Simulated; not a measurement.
Initial-state core-level shifts of neutral seaborgium when its valence configuration changes from [Rn] 5f14 6d4 7s2. Calculated with a radial shooting solver on a logarithmic mesh with Libxc functionals: Dirac Kohn-Sham, PBE, spin-unpolarised, spherical densities, finite nucleus; open shells are shared between the two j in proportion to 2j + 1; Fermi nuclear charge, rms radius 5.97 fm (estimated from 0.836 A^(1/3) + 0.57 fm). Shifts are changes of the shell-averaged eigenvalues in eV (positive: less bound); the change of the density at the nucleus, which sets a Mossbauer isomer shift, is in e/bohr^3, on a base of 2.053e+07.

5f14 6d4 7s1 7p1: 3p -1.851; 4d -1.854; 4f -1.854; 5s -1.854; density at nucleus -628
5f14 6d3 7s2 7p1: 3p -3.190; 4d -3.188; 4f -3.186; 5s -3.187; density at nucleus +203
5f13.5 6d4 7s1.5 7p1: 3p -6.352; 4d -6.272; 4f -6.307; 5s -6.134; density at nucleus +46
5f14 6d4 7s1.5 7p0.5: 3p -0.954; 4d -0.955; 4f -0.956; 5s -0.956; density at nucleus -303
5f13.5 6d4.5 7s2: 3p -3.781; 4d -3.700; 4f -3.735; 5s -3.563; density at nucleus +275
5f13 6d5 7s2: 3p -7.626; 4d -7.453; 4f -7.527; 5s -7.163; density at nucleus +553
5f13.5 6d5 7s1.5: 3p -3.182; 4d -3.103; 4f -3.139; 5s -2.967; density at nucleus -118
5f14 6d5 7s1: 3p +1.044; 4d +1.042; 4f +1.041; 5s +1.044; density at nucleus -739
5f14 6d4.5 7s1.5: 3p +0.547; 4d +0.546; 4f +0.545; 5s +0.546; density at nucleus -378

Run times: 10 timed runs behind this took 0.24 to 0.29 s of wall time each (median 0.26 s), on one thread (processor not recorded).
